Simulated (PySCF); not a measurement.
Work out the structure from these simulated measurements.

Formula: C3H5BO2.

- Rotational structure: rotational constants A, B, C: 5.563, 5.332, 2.788 GHz [PBE0-D3(BJ)/def2-SVP]
- NMR, other nuclei: isotropic shieldings of nuclei other than C and H, by class: 96 (1 B), 46 (2 O) ppm [GIAO PBE0/pcSseg-1]
- UV, first state: lowest singlet excitation: 3.63 eV (341 nm, f = 0.042) [TDDFT CAM-B3LYP/def2-SVPD]
- Triplet: lowest triplet excitation (Tamm–Dancoff): 2.50 eV [TDA CAM-B3LYP/def2-SVPD]
- 1H NMR: chemical shifts (computed TMS as zero) by class: 7.46 (2 H), 4.95 (1 H), 4.27 (2 H) ppm [GIAO PBE0/pcSseg-1]
- Dipole: 4.61 D [CAM-B3LYP/def2-SVPD]
- Couplings: largest of the computed one-bond spin–spin couplings (means over like bonds): 13C–1H +190.1 (×2), 13C–1H +184.4, 11B–1H +142.1 (×2), 13C–13C +63.8 (×2), 17O–13C +27.7 (×2), 17O–11B +11.9 (×2) Hz [B3LYP/pcJ-1, spin–dipole term left out for some pairs]
- Valence photoelectron: vertical ionisation energy: 9.17 eV [ΔSCF CAM-B3LYP/def2-SVPD]
- 13C NMR: chemical shifts (computed TMS as zero) by class: 186.2 (2 C), 101.7 (1 C) ppm [GIAO PBE0/pcSseg-1]
- Polarisability: 57.7 au [CAM-B3LYP/def2-SVPD]

The electronic properties come from PySCF, for the isolated species, density fitting. Levels stand in brackets. Geometry: PBE0-D3(BJ)/def2-SVP; no solvent, vibrations or thermal averaging. NMR values are class means; diastereotopic atoms form classes of their own.

Task: What is the compound? Reason from the data.

Result: Numbering: `[BH2-:1]1[O:2][CH:3]=[CH:4][CH:5]=[O+:6]1`. 3 carbons fall into 2 classes; from least to most shielded: carbon bonded to C, O and H [C3/C5] (186.2 ppm, 2 C), alkene CH carbon [C4] (101.7 ppm). Hydrogen classes from least to most shielded: 2 H on 2 like atoms (carbon bonded to C, O and H), C3/C5 (7.46 ppm), 1 H on an alkene CH carbon, C4 (4.95 ppm), 2 H on a four-coordinate boron, B1 (4.27 ppm). The other shieldings belong to: 96 ppm, four-coordinate boron [B1]; 46 ppm, oxygen bonded to B and C [O2/O6]. The couplings run between: +190.1 Hz, carbon bonded to C, O and H [C3] and its hydrogen (with 1 like pair); +184.4 Hz, alkene CH carbon [C4] and its hydrogen; +142.1 Hz, four-coordinate boron [B1] and its hydrogen (with 1 like pair); +63.8 Hz, carbon bonded to C, O and H [C3] and alkene CH carbon [C4] (with 1 like pair); +27.7 Hz, oxygen bonded to B and C [O2] and carbon bonded to C, O and H [C3] (with 1 like pair); +11.9 Hz, oxygen bonded to B and C [O2] and four-coordinate boron [B1] (with 1 like pair). S1 is mainly HOMO→LUMO (weight 0.99); the largest Löwdin shares of the orbital it empties are 0.20 on the alkene CH carbon, 0.15 on each of 2 atoms of one kind (oxygen bonded to B and C) and 0.15 on the four-coordinate boron, of the orbital it fills 0.26 on each of 2 atoms of one kind (carbon bonded to C, O and H) and 0.15 on each of 2 atoms of one kind (oxygen bonded to B and C). By its constants the optimised geometry is an asymmetric top. Structure: `[BH2-]1OC=CC=[O+]1`. Computed isomers that give other values at the same levels: `C#CCB(O)O` (13C chemical shifts (computed TMS as zero) by class: 87.3 (1 C), 74.3 (1 C), 5.5 (1 C) ppm); `CC#CB(O)O` (lowest singlet excitation: 5.52 eV (224 nm, f = 0.000)); `OB(O)C1C=C1` (13C chemical shifts (computed TMS as zero) by class: 117.8 (2 C), 3.7 (1 C) ppm). The assignments are read from this structure; whether some other isomer fits the data as well wasn't checked.

Wall time of the runs with 11 atoms in the input: PBE0/pcSseg-1 NMR shielding (3 runs), 8.9 to 9.8 s each; PBE0-D3(BJ)/def2-SVP geometry optimisation, 20 s; B3LYP/pcJ-1 indirect spin-spin coupling, 20 s; TDDFT CAM-B3LYP/def2-SVPD (2 runs), 48 to 56 s each. They ran on one thread (processor not recorded). Each time covers all that its run computed.
